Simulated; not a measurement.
Geometry (Å), basis def2-TZVPD:
```xyz
2

Re     0.00000     0.00000    -0.16820
O      0.00000     0.00000     1.57688
```

Output of a run of the program:

```
Functional definition: r2SCAN
integrals: 0.02 GiB planned
551 factors; their error is unknown
mean field: 0.26 GiB planned
mean field evaluation 1: about -4174.9111 eV, gradient 2.0e1 eV
mean field evaluation 2: about -4166.8251 eV, gradient 4.9e1 eV
mean field evaluation 4: about -4177.3300 eV, gradient 8.4e0 eV
mean field evaluation 8: about -4177.6326 eV, gradient 6.4e-2 eV
mean field evaluation 16: about -4177.6280 eV, gradient 3.7e-4 eV
mean field evaluation 32: about -4176.5203 eV, gradient 2.6e-2 eV
mean field evaluation 64: about -4177.3956 eV, gradient 4.7e0 eV
mean field -4177.62795340 eV, -153.5249955894 hartree, gradient 1.8e-5 eV, S^2 6.092444; 12 other end points of the search recorded, 0 dependent functions left out
reference -4177.62797896 eV, -153.5249965288 hartree; 14, 10 occupied and 69, 73 virtual orbitals, 551 factors
Total energy: -4177.62797896 eV, -153.5249965288 hartree
```

Q: Write an input that produces this run.

A: This is not unique; one that fits is 
Input:
```yaml
crystal:
  periodic: [false, false, false]
  atoms:
    - {symbol: Re, position_ang: [-0.00000000, -0.00000000, -0.16820080]}
    - {symbol: O, position_ang: [0.00000000, 0.00000000, 1.57688253]}
basis:
  gaussian:
    orbitals: def2-TZVPD
hamiltonian:
  xc: {name: r2SCAN}
total_charge: -1
magnetization: {spin_polarized: true, initial_magnetization: 4}
```

This state (charge -1, quintet) is run at the relaxed geometry of the species with charge 0 and multiplicity 6.
